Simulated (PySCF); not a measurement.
C2H6AlCl (SMILES [CH3][Al]([CH3])[Cl]), singlet, geometry from GFN2-xTB (such geometries of metal compounds can be far from the true shape); PySCF with LC-WPBE/6-31G, TDA.

This input is right and runs as meant.

Input for PySCF:
```python
from pyscf import gto, scf, dft, tdscf

mol = gto.Mole()
mol.atom = '''
    Al    0.194547   -0.223448    0.204521
    C     2.047507   -0.632588   -0.406345
    H     2.560219   -1.364193    0.220964
    H     2.671018    0.267573   -0.425376
    H     2.053420   -1.021674   -1.430175
    C    -0.674599   -0.935925    1.851037
    H    -1.581239   -1.502076    1.611980
    H    -0.994730   -0.126506    2.515820
    H    -0.027820   -1.594739    2.433575
    Cl   -0.908672    1.038678   -0.956101
'''
mol.basis = '6-31g'
mol.charge = 0
mol.spin = 0
mol.verbose = 4
mol.build()

mf = dft.RKS(mol)
mf.xc = 'lc_wpbe'
mf.kernel()
td = mf.TDA()
td.nstates = 5
td.kernel()
td.analyze()
```

It converges to -782.18524 Eh.

Edit:
```diff
 mf.xc = 'lc_wpbe'
+mf.max_cycle = 2
 mf.kernel()
```

Task: What happens when this is run?

Result: The response ran on an unconverged SCF. The run doesn't converge: `WARN: Ground state SCF is not converged`.

Edit:
```diff
 td.nstates = 5
+td.max_cycle = 1
 td.kernel()
```

Task: What does the program do after this edit?

Result: td.max_cycle is too small. The run doesn't converge: `TD-SCF states [0, 1, 2, 3, 4] not converged.`.

Edit:
```diff
 td.nstates = 5
+td.analyze()
 td.kernel()
-td.analyze()
```

Task: What does the program do after this edit?

Result: td.analyze() was called ahead of td.kernel(). The run stops with an error: `TypeError: unsupported operand type(s) for *: 'NoneType' and 'float'`.
